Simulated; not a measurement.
Harmonic frequencies (cm⁻¹) at PBE0-D4/def2-TZVP from the program: 40, 66, 161, 252, 374, 500, 544, 572, 632, 702, 799, 839, 867, 887, 897, 930, 968, 1192, 2148, 2159, 2184, 2249, 2261, 3611.

Each molecule was computed in one conformer, which needn't be the lowest.

Which molecule is it?
A. `[SiH3]N[SiH2]Cl`
B. `CCN`
C. `Cl[SiH2][NH][GeH3]`
D. `[GeH3][NH][GeH3]`

C.

Wall times of runs on species here: PBE0-D4/def2-TZVP vibrational analysis (4 runs), 47 s to 2.3 min each. They ran on 2 to 4 threads of Arm Neoverse V1 (where recorded). Some shared hosts; development build.
